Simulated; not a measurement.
Values are calculated unless marked as measured or tabulated.
The nuclear charge of the fermium ion Fm+ is varied continuously with 99 electrons held in [Rn] 5f12 7s1. Code: a radial shooting solver on a logarithmic mesh with Libxc functionals. Model: scalar-relativistic Kohn-Sham, BLYP, spin-polarised, spherical densities, point nucleus; open shells are filled with parallel spins first (spin-orbit coupling, left out, can overturn this in heavy ions). By the Hellmann-Feynman theorem dE/dZ = E(electron-nucleus)/Z, the electronic potential at the nucleus. The scalar-relativistic energy here is not variational (the density holds large components alone), so the two differ by a part that grows with Z.

| Z | E (hartree) | E(electron-nucleus)/Z (hartree) | HOMO | e(HOMO) (eV) | <r> HOMO (bohr) |
|---|---|---|---|---|---|
| 99.6 | -34371.8141 | -889.590 | 5f | -5.827 | 1.171 |
| 99.8 | -34552.9872 | -892.879 | 5f | -8.313 | 1.146 |
| 100 | -34734.8466 | -896.177 | 7s | -9.916 | 3.454 |
| 100.2 | -34917.3946 | -899.485 | 7s | -11.475 | 3.356 |
| 100.4 | -35100.6332 | -902.802 | 7s | -13.092 | 3.267 |
| 100.6 | -35284.5649 | -906.129 | 7s | -14.766 | 3.185 |
| 100.8 | -35469.1921 | -909.468 | 7s | -16.493 | 3.110 |
| 101 | -35654.5171 | -912.817 | 7s | -18.272 | 3.040 |

The central difference of E at Z = 100 is -911.019 hartree, to compare with the third column; the second derivative is -17.2 hartree.

Timing: 8 timed runs behind this needed 0.44 to 0.62 s of wall time each (median 0.48 s), on one thread (processor not recorded).
